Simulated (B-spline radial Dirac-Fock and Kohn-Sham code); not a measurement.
## Compton profile of Th²⁵⁺

System: the Th²⁵⁺ ion, configuration [Kr] 4d10 4f14 5s2 5p3.

These are calculated numbers from a B-spline atomic structure program; the model is the impulse approximation on Dirac-Fock densities. pz is in atomic units of momentum; subshell profiles are per electron, for a selection of subshells; open shells are spread over both j values by their weights.

```
  pz   J total   J 1s1/2   J 4p1/2   J 5s1/2   J 5p3/2
   0     3.642   0.00769    0.0747     0.218     0.153
0.31     3.628   0.00769    0.0747     0.212     0.152
0.45     3.613   0.00769    0.0746     0.206     0.152
0.66     3.581   0.00769    0.0746     0.194     0.152
0.95     3.519   0.00769    0.0746     0.170     0.149
 1.4     3.387   0.00769    0.0742     0.128     0.140
   2     3.169   0.00768    0.0730    0.0767     0.115
 2.9     2.838   0.00767    0.0686    0.0353    0.0640
 4.3     2.437   0.00765    0.0547    0.0280    0.0193
 6.3     1.898   0.00760    0.0289    0.0146    0.0149
 9.1     1.195   0.00751   0.00837   0.00381   0.00448
  13    0.6678   0.00733   0.00523   0.00269   0.00166
  19    0.3267   0.00694   0.00283  0.000432  0.000752
  28    0.1387   0.00620  0.000411  0.000295  0.000118
  41   0.05281   0.00496  0.000288  5.17e-05  9.18e-05
  60   0.01854   0.00330  0.000131  1.09e-05  2.71e-05
  87  0.006507   0.00173  3.08e-05  8.47e-06  4.16e-06
 130  0.001922  0.000632  4.79e-06  3.04e-06    < 1e-6
```

J(0) = 3.642. The 5s1/2 subshell gives the largest part, 12 %.

Mean momentum ⟨p⟩ by subshell (a.u.): 1s1/2 107, 2s1/2 38.0, 2p1/2 49.4, 2p3/2 40.3, 3s1/2 18.9, 3p1/2 22.5, 3p3/2 19.8, 3d3/2 23.8, 3d5/2 22.9, 4s1/2 10.1, 4p1/2 11.4, 4p3/2 10.3, 4d3/2 11.6, 4d5/2 11.2, 4f5/2 12.3, 4f7/2 12.2, 5s1/2 5.61, 5p1/2 6.10, 5p3/2 5.69.
